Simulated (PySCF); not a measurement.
This PySCF input asks for the NMR shieldings of `C(C)(C)BB[C@@H](C)[AlH2]`, C5H15AlB2; the geometry comes from GFN2-xTB.

```python
import basis_set_exchange as bse
import numpy as np
from pyscf import gto, dft
from pyscf.prop import nmr

atoms = """
C    -2.861268    0.948990    0.670673
C    -1.627526    0.634545   -0.187127
C    -2.034587   -0.275536   -1.351186
B    -0.371590    0.139189    0.654958
B     0.682179   -1.033151    0.187256
C     2.077954   -0.740575   -0.382193
C     2.454452    0.643834   -0.907215
Al    2.590607   -1.077291    1.578914
H    -3.652825    1.390549    0.065968
H    -3.248637    0.035817    1.118620
H    -2.612413    1.641358    1.471161
H    -1.296527    1.589780   -0.624381
H    -2.384264   -1.234733   -0.976037
H    -2.838478    0.173207   -1.934589
H    -1.190166   -0.457713   -2.011398
H    -0.204180    0.725371    1.669217
H     0.464021   -2.192971    0.373309
H     2.557174   -1.535771   -0.970179
H     2.218789    1.405416   -0.162294
H     1.891366    0.879897   -1.810875
H     3.516139    0.714780   -1.145310
H     3.044705   -2.456687    2.127553
H     2.820323    0.108676    2.555232
"""
names = dict.fromkeys(["C", "B", "Al", "H"], "pcSseg-1")
basis = {el: gto.basis.parse(bse.get_basis(n, elements=[el], fmt="nwchem")) for el, n in names.items()}
mol = gto.M(atom=atoms, basis=basis, charge=0, verbose=0)
mf = dft.RKS(mol, xc="PBE0")
mf.grids.level = 2
mf.grids.alignment = dft.numint.BLKSIZE   # the property module wants whole blocks of grid points
mf.conv_tol = 1e-9
mf.kernel()

calc = nmr.RKS(mf)   # GIAO
C = mf.mo_coeff
Co = C[:, mf.mo_occ > 0]
resp = mf.gen_response(singlet=True, hermi=2)
def vind(x):   # induced exchange potential for any number of trial vectors
    d = np.einsum("pi,xij,qj->xpq", C, 2 * x.reshape(-1, C.shape[1], Co.shape[1]), Co, optimize=True)
    return np.einsum("xpq,pi,qj->xij", resp(d - d.transpose(0, 2, 1)), C, Co, optimize=True).ravel()
mo1, _ = nmr.rhf.solve_mo1(calc, with_cphf=vind)
sigma = calc.kernel(mo1)
for i, s in enumerate(sigma):   # ppm
    print("%2d %-2s %9.2f" % (i, mol.atom_pure_symbol(i), np.trace(s) / 3))
```

**Question.** What does it print?

**Answer.** 
```
 0 C     163.94
 1 C     147.33
 2 C     162.43
 3 B      -9.22
 4 B      13.14
 5 C      79.77
 6 C     164.87
 7 Al    228.08
 8 H      30.47
 9 H      30.62
10 H      30.08
11 H      29.95
12 H      30.51
13 H      30.58
14 H      30.22
15 H      22.17
16 H      22.05
17 H      26.21
18 H      29.63
19 H      29.61
20 H      29.88
21 H      25.84
22 H      25.91
```

These numbers come from an equivalent density-fitted implementation of the same equations, which agrees with the script to about 0.01 ppm for H and up to a few tenths of a ppm for heavy atoms, so last digits may differ.

Size and cost of the density-fitted run: 218 basis functions, 92 s wall time on 1 thread of an Arm Neoverse N1, shared host; peak memory 1.1 GiB.
